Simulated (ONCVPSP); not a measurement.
## Before and after: ONCV potential for curium (Cm)

| Property | Result |
| --- | --- |
| Element | curium (Cm) |
| Generator | ONCVPSP 4.0.1 |
| Type | optimised norm-conserving Vanderbilt (ONCV) |
| Functional | PBE |
| Relativity | non-relativistic |
| Frozen core | [Xe] 4f14 5d10 |
| Valence charge | 18 |
| Reference configuration | 5f7 6s2 6p6 6d1 7s1 (charge +1) |
| Partial waves | 6s+7s: rc 2.70 bohr, ncon 4, nbas 8, qcut 5.4 1/bohr, 2 projectors; 6p: rc 2.60 bohr, ncon 4, nbas 8, qcut 4.9 1/bohr, 1 projector; 6d: rc 3.00 bohr, ncon 4, nbas 9, qcut 5.6 1/bohr, 2 projectors, debl 1.8 Ha; 5f: rc 1.10 bohr, ncon 5, nbas 8, qcut 9.7 1/bohr, 2 projectors, debl 2.6 Ha |
| Local potential | polynomial inside 0.90 bohr (lpopt 5, dvloc0 2 Ha) |
| Core correction | Teter function, parameters optimised by the program |

Change: local potential polynomial inside 0.80 bohr (lpopt 5, dvloc0 0 Ha).

Cutoffs: the cutoffs (Ha) at which the residual kinetic energy of the hardest occupied pseudo-wave falls to 1 and 0.1 mHa per electron; they do not see the model core or the augmentation charge, which bear on the density cutoff. Errors are all-electron minus pseudo energies relative to the spin-unpolarised reference configuration.

Q: Predict the effect on cutoff, ghosts and configuration errors.

A: The potential gets neither clearly harder nor softer (191 Ha and 217 Ha → 191 Ha and 217 Ha); the bound ghosts move from d, p, s to d, f, p, s; the lowest positive-energy flag moves from s at 23.1 eV to none; the errors of the 4 common tests hardly move. In the separable form a ghost depends on how the local part lies against the semilocal potential of the channel, so the choice of the local part can create or remove one.

```csv
quantity,base,changed
"cutoff, loose",191 Ha,191 Ha
"cutoff, tight",217 Ha,217 Ha
bound ghosts,"s, p, d","s, p, d, f"
GHOST(+) flags under 300 eV,s at 23.1 eV,none
"error for 5f7 6s2 6p6 6d1 7s2, meV [ΔE -5.81 eV]",-0.2,-0.2
"error for 5f7 6s2 6p6 6d1 7s0, meV [ΔE 10.66 eV]",-0.2,-0.2
"error for 5f7 6s2 6p6 6d0 7s0, meV [ΔE 30.36 eV]",+0.2,+0.2
"error for 5f7 6s2 6p6 6d0 7s2, meV [ΔE 1.29 eV]",-10,-11
s: phases at 2.74 bohr within 0.05 rad from the reference energy up to (Ha; the scan ends near 5),0.8,n/a
p: phases at 2.64 bohr within 0.05 rad from the reference energy up to (Ha; the scan ends near 5),-0.1,-0.3
d: phases at 3.05 bohr within 0.05 rad from the reference energy up to (Ha; the scan ends near 5),4.2,4.0
f: phases at 1.12 bohr within 0.05 rad from the reference energy up to (Ha; the scan ends near 5),to the end of the scan,to the end of the scan
"rms error of d²Exc/dni dnj with the model core, mHa",1.01,1.01
```

 A true bound ghost makes a file unfit for plane-wave use even where its test errors are small: the radial tests pick states by their node count and pass the ghost by.

Two timed runs behind this took 15 s of wall time each, on one thread (processor not recorded).
